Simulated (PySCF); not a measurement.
These compounds are isomers of formula C₅H₄F₄O.

A. `FC1=C(C(F)(F)F)COC1`
B. `FC1=COC[C@@H]1C(F)(F)F`
C. `C=C(O/C=C\F)C(F)(F)F`

Spectrum 1. 1H NMR (500 MHz, computed): δ 6.41 (m, 1H), 5.98 (m, 1H), 5.81 (m, 1H), 5.03 (m, 1H). 13C{1H} NMR (computed): δ 154.8 (C), 143.0 (CH), 131.3 (CH), 129.0 (C), 104.7 (CH2).

Spectrum 2. 1H NMR (500 MHz, computed): δ 5.19 (m, 2H), 5.01 (m, 2H). 13C{1H} NMR (computed): δ 168.5 (C, dq, J = 373.1, 2.3 Hz), 129.7 (C, qd, J = 334.8, 3.5 Hz), 110.7 (C, q, J = 36.4 Hz), 77.1 (CH2, d, J = 4.0 Hz), 76.2 (CH2, d, J = 18.2 Hz).

Spectrum 3. 1H NMR (500 MHz, computed): δ 6.66 (m, 1H), 4.76 (m, 1H), 4.71 (m, 1H), 3.86 (m, 1H). 13C{1H} NMR (computed): δ 152.1 (C), 140.1 (CH), 134.6 (C), 71.2 (CH2), 51.8 (CH).

- NMR shieldings at PBE0/pcSseg-1/GIAO
- couplings computed with B3LYP/pcJ-1 (spin–dipole term left out of most H,H and C,H couplings)
- structure optimised with GFN2-xTB
- code: PySCF 2.14
- non-relativistic, one computed conformer, gas phase, equivalent nuclei averaged

Scale: TMS for 1H (σref 31.72) and 13C (σref 186.93) (reference shieldings calculated alike). Multiplet labels drop J under 1 Hz and among equivalent protons, and merge close values. Unscaled 3J(H,H) run several per cent high. Splittings of carbon signals by F and P are missing where no couplings were computed. Where no couplings were computed, multiplicities follow the n + 1 count of equivalent neighbours, and m marks all less simple cases (inequivalent or close neighbours, rings, F or P nearby). One-bond C–F couplings are unscaled and too large by tens of Hz. Shifts are as computed. Against solution values, carbons near 30 ppm lie about +3 ppm off and those near 130 ppm about +5 ppm. Of 1211 compounds with measured shifts, 218 miss one by over three times the rms of a fit or turn the order of signals round; such compounds aren't used in these exercises.

Which spectrum belongs to which compound?

Results:

1–C, 2–A, 3–B.

- Spectrum 1 (C): 5 13C signals; δC 154.8 is an alkene carbon bearing oxygen; δC 131.3 is an alkene carbon bearing oxygen.
- Spectrum 2 (A): 5 13C signals; δC 129.7 is a CF3 carbon; δC 110.7 is a fully substituted alkene carbon.
- Spectrum 3 (B): 5 13C signals; δC 140.1 is an alkene carbon bearing oxygen; δC 134.6 is a CF3 carbon.

Wall time of the runs with 14 atoms in the input: PBE0/pcSseg-1 NMR shielding (3 runs), 25 to 36 s each; B3LYP/pcJ-1 indirect spin-spin coupling, 2.9 min. They ran on one thread of various Arm Neoverse and Intel Xeon processors (where recorded). This isn't a like-for-like benchmark. Some hosts were shared with other jobs, which can slow a run.
